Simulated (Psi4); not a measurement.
The Psi4 input:
```
memory 2 GB

molecule {
-1 1
  N     0.00830871    0.14420838    0.03600876
  H    -0.83900747   -0.45692595   -0.13059056
  H     0.78084648   -0.55253269   -0.12147079
}

set basis sto-3g

energy('r2scan')
print_variables()
```

Task: Estimate the total energy that R2SCAN/STO-3G (Psi4) returns for this input.

Result: -54.8861 Eh

Task: What is the computed number of basis functions (R2SCAN/STO-3G)?

Result: 7

Task: What nuclear repulsion energy does R2SCAN/STO-3G give?

Result: 7.3673 Eh

A gas-phase anion may not be bound at this level; its values then depend on the basis.
